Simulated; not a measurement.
Consider the formal exchange of groups at a C–Si bond: `BOC[SiH3]` + CH₃SH → `BOCCS` + SiH₄.

Computed with an electronic-structure code on PBE0-D4/def2-TZVP structures; ΔE is electronic, products minus reactants. CCSD(T)/CBS is the MP2 limit (def2-TZVPP, def2-QZVPP) plus CCSD(T) − MP2 in def2-TZVPP, frozen cores. This one scheme is used for every species. DFT in def2-TZVPP. One conformer a species, not always the lowest.

Problem. Is it downhill or uphill in electronic energy at CCSD(T)/CBS, and by how much? (Estimate.)

Solution. The program gave: Uphill: ΔE = +3.9 kJ/mol.

Problem. What do these levels give: CAM-B3LYP-D4, PBE-QIDH, r2SCANh, r2SCAN0, MP2/def2-TZVPP, MP2/def2-QZVPP? (Estimate.)

Solution. The calculation gave: CAM-B3LYP-D4 5.4, PBE-QIDH 3.7, r2SCANh 6.9, r2SCAN0 6.2, MP2/def2-TZVPP 1.5, MP2/def2-QZVPP 2.9 kJ/mol.

Problem. What do rigid-rotor, harmonic-oscillator terms from PBE0-D4/def2-TZVP frequencies (298.15 K, 1 bar) make of the CCSD(T)/CBS value? (An estimate is asked.)

Solution. The calculation gave: ΔZPE = -3.3 kJ/mol, ΔH = +0.8 kJ/mol, ΔS = -30 J/(mol·K), ΔG = +9.6 kJ/mol.

Largest T1 diagnostic among the species: 0.014.

From BLYP to BHLYP (50 % exact exchange), in def2-TZVPP and without D4, ΔE moves by −5.5 kJ/mol. At CCSD(T), def2-SVP lies −14.6 kJ/mol from the extrapolated value and def2-TZVPP −2.2 kJ/mol.

Wall times of runs on species here (5 to 12 atoms): PBE0-D4/def2-TZVPP single point (4 runs), 0.35 to 3.6 s each; PBE0-D4/def2-TZVP vibrational analysis (4 runs), 7.5 s to 2.9 min each. They ran on 2 to 4 threads of various Arm Neoverse and Intel Xeon processors (where recorded). Some hosts were shared, and the program was a development build.
